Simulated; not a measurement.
Species: Rn LXVIII. Configuration: [Ar] 3d1 (the NIST ground configuration).

All-electron calculation, Dirac Kohn-Sham, PBE, spin-unpolarised, spherical densities, finite nucleus; open shells fill j = l - 1/2 first; Fermi nuclear charge, rms radius 5.6915 fm. Program: a radial shooting solver on a logarithmic mesh with Libxc functionals.

Energy parts (eV):
part                       energy
total                  -504632.46
kinetic                 619197.55
electron-nucleus      -1170783.87
Hartree                  53115.23
exchange-correlation     -6161.38

Orbitals (lengths in bohr, moments of r in powers of bohr; r(90%) holds 90 % of the orbital's charge):
orbital	occ.	eigenvalue (eV)	<r^2>	<r^4>	r(90%)	<1/r>	small-component weight
1s1/2	2	-103758.0	0.0003153	2.785e-07	0.0277	109.2	1.09e-01
2s1/2	2	-23154.04	0.004623	0.00003759	0.0976	27.45	2.57e-02
2p1/2	2	-22535.34	0.003222	0.00002180	0.0849	27.36	2.57e-02
2p3/2	4	-19745.10	0.004350	0.00003676	0.0970	21.25	2.24e-02
3s1/2	2	-9012.703	0.02705	0.001085	0.225	10.71	9.81e-03
3p1/2	2	-8772.087	0.02408	0.0009000	0.216	10.62	9.73e-03
3p3/2	4	-8045.316	0.02887	0.001269	0.235	8.969	8.84e-03
3d3/2	1	-7717.310	0.02105	0.0007421	0.206	8.831	8.61e-03
3d5/2	0	-7555.249	0.02229	0.0008211	0.212	8.475	8.39e-03

The highest occupied level is 3d3/2 at -7717.3 eV. For comparison, the ionisation energy in NIST's Atomic Spectra Database is 7800 eV (theoretical). In exact Kohn-Sham theory the highest level is minus the ionisation energy, but local and semilocal functionals leave it too shallow, through self-interaction and a potential that decays too fast; potentials with the right tail come closer. Summed over all electrons, <r^2> = 0.2725 bohr^2, which gives a Langevin (diamagnetic) susceptibility term of -0.216 x 10^-6 cm^3/mol. The electron density at the nucleus is 3.744e+06 e/bohr^3.

Beside tabulated values, note that spin-unpolarised runs miss the spin-polarisation part of the exchange energy of open shells.

The calculation behind this took 0.06 s of wall time on one thread (processor not recorded).
